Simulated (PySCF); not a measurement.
An unknown is described by computed data only.

Formula: C5H12N2.

- UV, first state: lowest singlet excitation: 5.61 eV (221 nm, f = 0.111) [TDDFT wB97X-D/def2-SVPD]
- Polarisability: 82.8 au [wB97X-D/def2-SVPD]
- 13C NMR: chemical shifts (computed TMS as zero) by class: 128.1 (1 C), 46.3 (2 C), 34.2 (1 C), 18.7 (1 C) ppm [GIAO PBE0/pcSseg-1]
- Dipole: 1.72 D [wB97X-D/def2-SVPD]
- NMR, other nuclei: isotropic shieldings of nuclei other than C and H, by class: -108 (1 N), 149 (1 N) ppm [GIAO PBE0/pcSseg-1]
- Rotational structure: rotational constants A, B, C: 4.552, 1.760, 1.318 GHz [GFN2-xTB]

Electronic properties: PySCF, gas phase, density fitting. Levels stand in brackets. The structure is a single GFN2-xTB conformer in the gas phase; no vibrational or solvent corrections. Each NMR value is the plain mean over a class of atoms that symmetry, rotation or inversion makes alike.

Question: What is the compound? Reason from the data.

Answer: Numbering: `[CH3:1][C:2]([CH3:3])=[N:4][N:5]([CH3:6])[CH3:7]`. Its formula, C5H12N2, gives 1 degree of unsaturation: 0 rings and 1 π bond in the structure found. 5 carbons fall into 4 classes; from least to most shielded: C=N carbon [C2] (128.1 ppm), N-methyl carbon [C6/C7] (46.3 ppm, 2 C, up to 12.3 ppm apart in this geometry), methyl carbon [C3] (34.2 ppm), methyl carbon [C1] (18.7 ppm). The other shieldings belong to: -108 ppm, C=N nitrogen [N4]; 149 ppm, nitrogen bonded to 2 C and N [N5]. The optimised geometry has point group C1 and is an asymmetric top. Structure: acetone dimethylhydrazone, `CC(C)=NN(C)C`. Computed isomers that give other values at the same levels: `C=CN(C)NCC` (13C chemical shifts (computed TMS as zero) by class: 147.0 (1 C), 80.7 (1 C), 46.2 (1 C), 45.4 (1 C), 14.6 (1 C) ppm); `CN(N)C1CCC1` (13C chemical shifts (computed TMS as zero) by class: 66.6 (1 C), 44.2 (1 C), 28.0 (2 C), 13.4 (1 C) ppm); `CN1CCCN1C` (13C chemical shifts (computed TMS as zero) by class: 51.6 (2 C), 46.9 (2 C), 27.6 (1 C) ppm). The assignments are read from this structure; whether some other isomer fits the data as well wasn't checked.

Conformer computed: `[CH3:1][C:2]([CH3:3])=[N:4][N:5]([CH3:6])[CH3:7]`: C2–N4–N5–C6 -21°.

Wall-clock times with 19 atoms in the input: PBE0/pcSseg-1 NMR shielding (4 runs), 18 to 62 s each; TDDFT wB97X-D/def2-SVPD, 55 s. They ran on one thread of Intel Xeon Platinum 8581C (where recorded). The times give a sense of scale, and aren't a controlled comparison. Some hosts were shared with other jobs, which can slow a run.
